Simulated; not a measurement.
Reactions of F3HSSi, SMILES `F[Si](F)(F)S`.

Isolated molecules relaxed with PBE0-D4/def2-TZVP; ΔE leaves out vibrations. CCSD(T)/CBS adds triple-zeta CCSD(T) − MP2 to the extrapolated MP2 energy (def2 sets, frozen cores). This one scheme is used for every species. Double bonds are as drawn, so ΔE can hold a change between cis and trans. DFT in def2-TZVPP. B3LYP here is the variant with VWN-RPA as its local correlation; programs differ in this. Scalar relativity is left out up to krypton. Each species was taken in one conformer, which may not be the lowest. Close contacts that the SMILES don't draw, and that count in the energies: Cl···Zn 2.90 Å in `[CH3][Zn][S][Si](Cl)(Cl)Cl`.

```csv
reaction,PBE-D4 (eV),CCSD/CBS(def2) (eV),MP2/CBS(def2) (eV),B3LYP-D4 (eV)
`F[Si](F)(F)S` + `N[SiH](O)O` → `O[SiH](O)N[Si](F)(F)F` + H₂S,-0.23,-0.36,-0.30,-0.37
`F[Si](F)(F)S` + `CC(O)F` → `F[SiH](F)F` + `CC(O)(F)S`,0.99,1.03,1.00,1.01
`F[Si](F)(F)S` + NH₃ → `N[Si](F)(F)F` + H₂S,-0.08,-0.23,-0.17,-0.20
`F[Si](F)(F)S` + `C=CS` → `C=CS[Si](F)(F)F` + H₂S,0.05,0.02,0.01,0.02
`F[Si](F)(F)S` + `C[BH][Zn][OH]` → `CB[Si](F)(F)F` + `[OH][Zn][SH]`,-0.25,-0.38,-0.30,-0.30
`F[Si](F)(F)S` + `C/C=N/C` → `F[SiH](F)S` + `C/C=N/CF`,2.14,2.35,2.42,2.23
`F[Si](F)(F)S` + `[CH3][Zn][S][Si](Cl)(Cl)Cl` → `[CH3][Zn][S][Si](F)(F)F` + `S[Si](Cl)(Cl)Cl`,0.02,0.03,0.06,0.00
`F[Si](F)(F)S` + `CB[SiH2]O` → `F[SiH](F)S` + `CB(F)[SiH2]O`,-0.05,0.11,0.11,0.01
`F[Si](F)(F)S` + `C=C(F)NC` → `CN[Si](F)(F)F` + `C=C(F)S`,0.19,0.05,0.07,0.09
```

Question: Give the CCSD(T)/CBS values in the same order. (Estimate.)

Answer: the program gave: -0.34, 1.00, -0.20, 0.01, -0.35, 2.34, 0.05, 0.09, 0.06 eV.

Largest T1 diagnostic: 0.016, for `[OH][Zn][SH]`.

Wall-clock times of runs on species here (3 to 12 atoms): PBE-D4/def2-TZVPP single point (25 runs), 0.2 to 11 s each on 2 to 4 threads, plus one NVIDIA H100 GPU for 4 of the runs; PBE0-D4/def2-TZVP vibrational analysis (22 runs), 2.9 s to 4.2 min each on 2 to 4 threads, plus one NVIDIA H100 GPU for 3 of the runs. They ran on various AMD EPYC, Arm Neoverse and Intel Xeon processors (where recorded). Some hosts and some GPUs were shared, so the times are rough. The program was a development build.
